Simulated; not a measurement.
Values are calculated unless marked as measured or tabulated.
Ionisation of Rn27+, [Kr] 4d10 4f13, to Rn28+, [Kr] 4d10 4f12, under several functionals. Scalar-relativistic Kohn-Sham, spin-unpolarised, spherical densities, finite nucleus; a radial shooting solver on a logarithmic mesh with Libxc functionals.

functional	E(Rn27+) (hartree)	Exc (hartree)	IE (eV)	-e(HOMO) (eV)	<r> HOMO (bohr)	IE error (eV)
SCAN	-23228.2621	-392.1960	959.27	931.86	0.3815	+39.3
XLYP	-23227.1857	-393.0161	957.92	930.45	0.3819	+37.9
AM05	-23213.0998	-379.0467	958.31	930.84	0.3816	+38.3
exchange-only B88	-23222.6294	-388.4617	956.24	928.77	0.3818	+36.2
exchange-only PBE	-23220.9342	-386.7680	956.15	928.69	0.3819	+36.2
BP86	-23227.2441	-393.1076	958.35	930.87	0.3816	+38.3

NIST Atomic Spectra Database: 920 eV (theoretical). Closest: exchange-only PBE. The Delta-SCF values span 3.12 eV, the total energies 15.16 hartree. The highest occupied level is 4f. Spin polarisation and multiplet splitting are left out, so open shells lie too high by an amount that depends on their filling. Spin-orbit splitting is averaged out at the scalar-relativistic level.

Beside tabulated values, note that spin-unpolarised runs miss the spin-polarisation part of the exchange energy of open shells, and scalar-relativistic runs lack spin-orbit coupling.

Run times: 12 timed runs behind this took 0.11 to 0.22 s of wall time each (median 0.12 s), on one thread (processor not recorded).
